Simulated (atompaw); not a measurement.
helium PAW (atompaw): all-electron and pseudo phase curves

* Element: helium (He)
* Generator: atompaw 4.2.0.5
* Type: PAW
* Functional: PBE
* Relativity: scalar-relativistic
* Frozen core: none
* Valence charge: 2
* Reference configuration: 1s2
* Partial waves: 1s (bound): rc 0.70 bohr; 1s channel at 0.45 Ry: rc 0.70 bohr; 2p channel at 0.35 Ry: rc 0.55 bohr; 2p channel at 0.9 Ry: rc 0.70 bohr
* Local potential: ultrasoft scheme with l = 2 at 0 Ry, radius 0.60 bohr
* Core correction: none
* Augmentation charge: sinc compensation charge, radius 0.70 bohr; PAW radius 0.70 bohr; waves and projectors: custom rrkj gramschmidtortho

The phase is arctan(r·u′/u) with u = r·R(r), unwrapped; energies in Ry, scanned from -3 to 5 Ry. A pole is an energy at which the radial function vanishes at the test radius. The pseudo phase is shifted by a multiple of π to meet the all-electron one at the reference energy, and phase errors are pseudo minus all-electron; the curves can meet again beyond the range given. Levels narrower than the energy grid can be missing from the lists of poles.

| channel | radius (bohr) | reference energy (Ry) | poles, all-electron | poles, pseudo | unbroken range about the reference energy with phases within 0.05 rad | phase error 1 Ry above the reference energy (rad) |
| --- | --- | --- | --- | --- | --- | --- |
| s | 0.70 | -1.16 | none | none | the whole range | -0.000 |
| p | 0.70 | 0.35 | none | 4.10 | below 4.1 | +0.000 |

Phases in the p channel:

| E (Ry) | all-electron | pseudo |
| --- | --- | --- |
| -3.00 | 1.086 | 1.086 |
| -2.52 | 1.074 | 1.074 |
| -2.04 | 1.062 | 1.062 |
| -1.56 | 1.050 | 1.050 |
| -1.08 | 1.036 | 1.036 |
| -0.60 | 1.022 | 1.022 |
| -0.12 | 1.007 | 1.007 |
| 0.36 | 0.990 | 0.990 |
| 0.84 | 0.973 | 0.973 |
| 1.32 | 0.954 | 0.954 |
| 1.80 | 0.934 | 0.933 |
| 2.28 | 0.912 | 0.912 |
| 2.76 | 0.888 | 0.888 |
| 3.24 | 0.862 | 0.862 |
| 3.72 | 0.834 | 0.833 |
| 4.20 | 0.804 | -2.325 |
| 4.68 | 0.771 | -2.368 |

The atompaw run behind this needed 0.42 s (wall time) on one thread (processor not recorded).
